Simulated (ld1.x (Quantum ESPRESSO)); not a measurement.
**Building the RRKJ potential for molybdenum (Mo) (LDA (PZ), scalar-relativistic).**

ld1.x (Quantum ESPRESSO) 7.5 input, shortened:

```
&input
   title='Mo', zed=42., rel=1, dft='PZ', iswitch=3,
   config='[Kr] 4d5 5s0.75 5p0.25'
 /
 &inputp
   pseudotype=2, tm=.false., lloc=1,
   nlcc=.true., new_core_ps=.true., rcore=1.10
 /
3
5S  1  0   0.75   0.00  2.20  2.20  0.0
4D  3  2   5.00   0.00  1.75  1.75  0.0
5P  2  1   0.25   0.00  3.25  3.25  0.0
 &test
   configts(1)='4d5 5s0.75 5p0.25'
 /
```

All-electron outer shells of the reference configuration (LDA (PZ), scalar-relativistic, ld1.x):

```tsv
shell	level (eV)	outermost node (bohr)	outermost maximum (bohr)
4s	-64.78	0.51	0.99
4p	-38.95	0.52	1.06
5s	-4.58	1.34	2.89
4d	-4.27	0.53	1.38
5p	-1.38	1.54	4.00
```

**Question.** Does this generation succeed?

**Answer.** No. ld1.x (Quantum ESPRESSO) 7.5 stopped with "compute_chi: n is too large": the Bessel-function wave could not be built (negative determinant in compute_phi), and the routine for χ then failed on it.

Timing: the run behind this lasted 0.13 s of wall time on one thread (processor not recorded).
